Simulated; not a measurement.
The numbers below are computed, except where a source is named.
Pu72+, 22 electrons, occupied as [Ar] 3d4. Code: a radial shooting solver on a logarithmic mesh with Libxc functionals. Model: Dirac Kohn-Sham, BLYP, spin-unpolarised, spherical densities, finite nucleus; open shells fill j = l - 1/2 first; Fermi nuclear charge, rms radius 5.8948 fm.

Unscreened Slater integrals over Kohn-Sham orbitals (cm^-1). Large and small components are both included. Empty in this configuration: 3d5/2.

| integral | value |
|---|---|
| F0(3d3/2,3d3/2) | 1617000 |
| F2(3d3/2,3d3/2) | 826600 |
| F0(3d3/2,3p3/2) | 1461600 |
| F2(3d3/2,3p3/2) | 679380 |
| G1(3d3/2,3p3/2) | 679890 |
| G3(3d3/2,3p3/2) | 460750 |
| F0(3d3/2,3p1/2) | 1566300 |
| G1(3d3/2,3p1/2) | 853950 |
| F0(3d3/2,3s1/2) | 1505500 |
| G2(3d3/2,3s1/2) | 595830 |
| F0(3d3/2,3d5/2) | 1585300 |
| F2(3d3/2,3d5/2) | 815400 |
| G2(3d3/2,3d5/2) | 787940 |
| G4(3d3/2,3d5/2) | 509990 |
| F0(3p3/2,3p3/2) | 1372800 |
| F2(3p3/2,3p3/2) | 677400 |
| F0(3p3/2,3p1/2) | 1451800 |
| G2(3p3/2,3p1/2) | 665050 |
| F0(3p3/2,3s1/2) | 1404900 |
| G1(3p3/2,3s1/2) | 899900 |
| F0(3p3/2,3d5/2) | 1438600 |
| F2(3p3/2,3d5/2) | 683830 |
| G1(3p3/2,3d5/2) | 703350 |
| G3(3p3/2,3d5/2) | 477070 |
| F0(3p1/2,3p1/2) | 1554100 |
| F0(3p1/2,3s1/2) | 1492100 |
| G1(3p1/2,3s1/2) | 906290 |
| F0(3p1/2,3d5/2) | 1537500 |
| G3(3p1/2,3d5/2) | 550830 |
| F0(3s1/2,3s1/2) | 1443600 |
| F0(3s1/2,3d5/2) | 1480900 |
| G2(3s1/2,3d5/2) | 608410 |
| F0(3d5/2,3d5/2) | 1556000 |
| F2(3d5/2,3d5/2) | 807200 |
| F4(3d5/2,3d5/2) | 522890 |

The calculation behind this took 0.07 s of wall time on one thread (processor not recorded).
